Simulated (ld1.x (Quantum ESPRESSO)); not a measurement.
# Building the PAW potential for Mo (Z = 42) (LDA (PZ), non-relativistic).

ld1.x (Quantum ESPRESSO) 7.5 was run on this input:

```
&input
   title='Mo', zed=42., rel=0, dft='PZ', iswitch=3,
   config='[Kr] 4d5 5s0.5 5p0.5',
   nld=3, rlderiv=3.85, eminld=-2.0, emaxld=5.0, deld=0.02
 /
 &inputp
   pseudotype=3, lpaw=.true., tm=.true., lloc=-1, rcloc=2.15,
   nlcc=.true., new_core_ps=.true.,
   which_augfun='BESSEL', rmatch_augfun=1.20,
   file_pseudopw='Mo.UPF', file_wfcaegen='ae.wfc', file_wfcncgen='nc.wfc', file_beta='beta', file_chi='chi', file_wfcusgen='us.wfc'
 /
6
5S  1  0   0.50   0.00  2.05  2.60  0.0
5S  1  0   0.00   3.40  2.05  2.60  0.0
5P  2  1   0.50   0.00  3.05  3.55  0.0
5P  2  1   0.00   0.70  3.05  3.55  0.0
4D  3  2   5.00   0.00  1.20  1.60  0.0
4D  3  2   0.00   1.05  1.20  1.60  0.0
 &test
   configts(1)='4d5 5s0.5 5p0.5'
 /
```

Command:

```bash
ld1.x < Mo.in > Mo.out
```

Output (shortened: banner, matrices, multipoles, cross overlaps and the repeated all-electron block are left out):

```
[... start of the log left out ...]
     s(4P/4P) =  1.000000  <r> =   1.2484  <r2> =    1.7916  r(max) =   1.0777
     s(3D/3D) =  1.000000  <r> =   0.4148  <r2> =    0.2068  r(max) =   0.3206
     s(4D/4D) =  1.000000  <r> =   1.9485  <r2> =    4.7731  r(max) =   1.3666
     s(5S/5S) =  1.000000  <r> =   3.6359  <r2> =   15.2169  r(max) =   3.0037
     s(5P/5P) =  1.000000  <r> =   5.1707  <r2> =   31.4570  r(max) =   4.0545

     ------------------------ End of All-electron run ------------------------

     --------------------- Generating PAW atomic setup --------------------

      Generating local potential from pseudized AE potential:
      Matching radius rcloc =   2.1500

      Local pseudo, rcloc= 2.143 Estimated cut-off energy=     5.42 Ry

      Computing core charge for nlcc:

       r > 1.44 : true rho core
      Core charge pseudized with two Bessel functions
      Integrated core pseudo-charge :  11.95
      Wfc-us  5S rcutus= 2.618  Estimated cut-off energy=    17.67 Ry
      Wfc-us  5S rcutus= 2.618  Estimated cut-off energy=    12.61 Ry
      Wfc-us  5P rcutus= 3.534  Estimated cut-off energy=     5.86 Ry
      Wfc-us  5P rcutus= 3.534  Estimated cut-off energy=     7.54 Ry
      Wfc-us  4D rcutus= 1.588  Estimated cut-off energy=    44.59 Ry
      Wfc-us  4D rcutus= 1.588  Estimated cut-off energy=    48.75 Ry

     Required augmentation: BESSEL   radius:    1.200000
     Suggested rho cutoff for augmentation:  68.26 Ry

 %%%%%%%%%%%%%%%%%%%%%%%%%%%%%%%%%%%%%%%%%%%%%%%%%%%%%%%%%%%%%%%%%%%%%%%%%%%%%%
     Error in routine new_paw_hamiltonian (1):
     negative rho
 %%%%%%%%%%%%%%%%%%%%%%%%%%%%%%%%%%%%%%%%%%%%%%%%%%%%%%%%%%%%%%%%%%%%%%%%%%%%%%

     stopping ...
```

The run stopped because the spherical valence density built from the smooth waves and the augmentation charge turned negative at some radius.

The run took about 0.15 s on one core of a shared server CPU.
